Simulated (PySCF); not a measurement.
Isomers of C6H11NOSi, mass 141.061 u with the commonest isotopes. The calculation used PBE0/pcSseg-1 in PySCF (dipole) on a GFN2-xTB geometry, gas phase. One conformer each, none proved a minimum here; rigid rotors.

Task: Order these by dipole moment, smallest first.
A. `[CH3:1][N:2]([CH:3]=[O:4])[C@@H:5]1[CH:6]=[CH:7][CH2:8][SiH2:9]1` with C1–N2–C3–O4 178°, C1–N2–C5–C6 49°
B. `[CH3:1][C@@H:2]([CH2:3][C:4]#[N:5])[C:6](=[O:7])[CH2:8][SiH3:9]` with C1–C2–C3–C4 -62°, C1–C2–C6–O7 -96°, C2–C6–C8–Si9 93°
C. `[CH3:1][C:2](=[O:3])[NH:4][C@@H:5]1[CH:6]=[CH:7][CH2:8][SiH2:9]1` with C1–C2–N4–C5 180°, C2–N4–C5–C6 140°, N4–C5–C6–C7 -143°, C6–C7–C8–Si9 19°, C7–C8–Si9–C5 -25°, N4–C5–Si9–C8 150°

Result: C (3.82 D), B (4.11 D), A (4.28 D).

Task: Order these by rotational constant C, largest first.
A. `[CH3:1][C@@H:2]([CH2:3][C:4]#[N:5])[C:6](=[O:7])[CH2:8][SiH3:9]` with C1–C2–C3–C4 -62°, C1–C2–C6–O7 -96°, C2–C6–C8–Si9 93°
B. `[CH3:1][CH2:2][NH:3][C:4](=[O:5])[C:6]1=[CH:7][CH2:8][SiH2:9]1` with C1–C2–N3–C4 -113°, C2–N3–C4–O5 -4°, N3–C4–C6–C7 23°
C. `[CH3:1][C:2](=[O:3])[NH:4][C@@H:5]1[CH:6]=[CH:7][CH2:8][SiH2:9]1` with C1–C2–N4–C5 180°, C2–N4–C5–C6 140°, N4–C5–C6–C7 -143°, C6–C7–C8–Si9 19°, C7–C8–Si9–C5 -25°, N4–C5–Si9–C8 150°
D. `[CH3:1][N:2]([CH:3]=[O:4])[C@@H:5]1[CH:6]=[CH:7][CH2:8][SiH2:9]1` with C1–N2–C3–O4 178°, C1–N2–C5–C6 49°

Result: D (877.3 MHz), C (787.9 MHz), A (635.5 MHz), B (606.6 MHz).

Task: Order these by rotational constant A, smallest first.
A. `[CH3:1][C:2](=[O:3])[NH:4][C@@H:5]1[CH:6]=[CH:7][CH2:8][SiH2:9]1` with C1–C2–N4–C5 180°, C2–N4–C5–C6 140°, N4–C5–C6–C7 -143°, C6–C7–C8–Si9 19°, C7–C8–Si9–C5 -25°, N4–C5–Si9–C8 150°
B. `[CH3:1][N:2]([CH:3]=[O:4])[C@@H:5]1[CH:6]=[CH:7][CH2:8][SiH2:9]1` with C1–N2–C3–O4 178°, C1–N2–C5–C6 49°
C. `[CH3:1][C@@H:2]([CH2:3][C:4]#[N:5])[C:6](=[O:7])[CH2:8][SiH3:9]` with C1–C2–C3–C4 -62°, C1–C2–C6–O7 -96°, C2–C6–C8–Si9 93°
D. `[CH3:1][CH2:2][NH:3][C:4](=[O:5])[C:6]1=[CH:7][CH2:8][SiH2:9]1` with C1–C2–N3–C4 -113°, C2–N3–C4–O5 -4°, N3–C4–C6–C7 23°

Result: C (2355 MHz), B (2413 MHz), A (3097 MHz), D (3218 MHz).

| SMILES | point group | Ia (u·Å²) | Ib (u·Å²) | Ic (u·Å²) | κ | μa (D) | μb (D) | μc (D) |
| --- | --- | --- | --- | --- | --- | --- | --- | --- |
| CN(C=O)[C@@H]1C=CC[SiH2]1 | C1 | 209.48 | 522.97 | 576.06 | -0.88 | 2.71 | 2.41 | 2.28 |
| CC(=O)N[C@@H]1C=CC[SiH2]1 | C1 | 163.16 | 517.02 | 641.46 | -0.84 | 1.72 | 3.41 | 0.04 |
| C[C@@H](CC#N)C(=O)C[SiH3] | C1 | 214.55 | 742.58 | 795.20 | -0.95 | 3.79 | 0.53 | 1.49 |
| CCNC(=O)C1=CC[SiH2]1 | C1 | 157.03 | 745.47 | 833.15 | -0.95 | 0.09 | 3.74 | 0.47 |

Time and hardware: 4 timed runs behind this (PBE0/pcSseg-1 NMR shielding; inputs of 20 atoms) took 30 to 66 s of wall time each, on one thread of various Arm Neoverse and Intel Xeon processors. The hosts were shared with other jobs, which can slow a run.
